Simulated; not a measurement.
Telling isomers of C2H8OSi apart by their spectra

These gas-phase data were calculated for one isomer of C2H8OSi at r2SCAN-D4/def2-SVP (harmonic, unscaled wavenumbers; equilibrium rotational constants with average atomic masses):

| Item | Value |
| --- | --- |
| rotational constants | 5.821, 5.483, 3.324 GHz |
| all wavenumbers above 1500 cm⁻¹ | 3888, 3140, 3140, 3127, 3125, 3028, 3027, 2233 |
| dipole moment | 1.91 D (PBE0/def2-TZVPD) |

Candidates:

(1) `C[SiH](C)O`, a singlet
(2) `CC[SiH2]O`, a singlet

Question: Assign the data to one candidate and say why.

Answer: Candidate (1). 1 mode lies between 2000 and 2380 cm⁻¹, one for each Si–H bond, while (2) has 2.

The same quantities for all candidates:

|  | rotational constants (GHz) | wavenumbers above 1500 cm⁻¹ | dipole (D) | E above the lowest, r2SCAN-D4/def2-SVP (kcal/mol) |
| --- | --- | --- | --- | --- |
| (1) | 5.821, 5.483, 3.324 | 3888, 3140, 3140, 3127, 3125, 3028, 3027, 2233 | 1.91 | 0.0 |
| (2) | 9.79, 3.579, 2.961 | 3896, 3114, 3112, 3078, 3023, 3021, 2244, 2176 | 1.60 | 13.0 |

Each candidate is one conformer. Programs: an electronic-structure code.

Run times: 6 timed runs behind this (inputs of 12 atoms) took 20 s to 7.1 min of wall time each (median 96 s), on 2 threads of Intel Xeon at 2.5 GHz (Skylake/Cascade Lake). The hosts were shared, so the times are rough. The program was a development build.
